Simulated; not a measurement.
Born–Oppenheimer molecular dynamics of C2H9AlO (13 atoms, charge 0, multiplicity 1). It starts from a rough guess of a transition structure, not a stationary point.

The calculation used an electronic-structure code, UKS B3LYP-D4/6-31G.

| Quantity | Value |
| --- | --- |
| ensemble | NVE (velocity Verlet) |
| time step | 0.5 fs |
| steps asked | 150 |
| starting velocities drawn for | 100 K |
| seed | 631143 |

First frame:

```xyz
13
Properties=species:S:1:pos:R:3
Al 0.047 -0.144 -0.016
H 1.549 0.625 -1.096
C 0.765 -0.985 1.632
C -1.421 -0.546 -1.292
H 1.101 1.384 -0.658
O 0.323 2.009 0.146
H 1.850 -0.839 1.684
H 0.355 -0.509 2.530
H 0.580 -2.058 1.732
H -1.694 -1.603 -1.351
H -2.344 0.002 -1.073
H -1.117 -0.239 -2.300
H 0.007 2.902 0.061
```

Q: How far do the bonds stretch over the last three quarters of this one trajectory? (Pairs bonded in most of those frames.)

A: 
| bond | mean (Å) | spread (Å) | shortest | longest |
| --- | --- | --- | --- | --- |
| Al1–H2 | 1.642 | 0.072 | 1.53 | 1.76 |
| Al1–C3 | 2.017 | 0.043 | 1.97 | 2.08 |
| Al1–C4 | 2.015 | 0.028 | 1.96 | 2.05 |
| Al1–O6 | 2.060 | 0.112 | 1.93 | 2.24 |
| C3–H7 | 1.102 | 0.018 | 1.07 | 1.13 |
| C3–H8 | 1.101 | 0.011 | 1.08 | 1.12 |
| C3–H9 | 1.102 | 0.006 | 1.09 | 1.11 |
| C4–H10 | 1.099 | 0.018 | 1.07 | 1.13 |
| C4–H11 | 1.101 | 0.007 | 1.09 | 1.11 |
| C4–H12 | 1.099 | 0.009 | 1.08 | 1.11 |
| H5–O6 | 0.996 | 0.070 | 0.88 | 1.13 |
| O6–H13 | 0.983 | 0.046 | 0.89 | 1.08 |

Mean temperature of the second half: 521 K. The conserved energy stayed within 0.5 meV per atom of its start (net change -0.0018 meV per atom), so the integration is sound. The kinetic energy rose, since the run started high on the potential surface and went downhill. A run of 0.075 ps of so small a system gives no equilibrium averages. The orbitals were unrestricted but ended closed-shell. Limits of this set-up: no polarisation functions.

Run time: 10 min on 1 thread of Arm Neoverse V2 (shared host), peak memory 0.18 GiB.
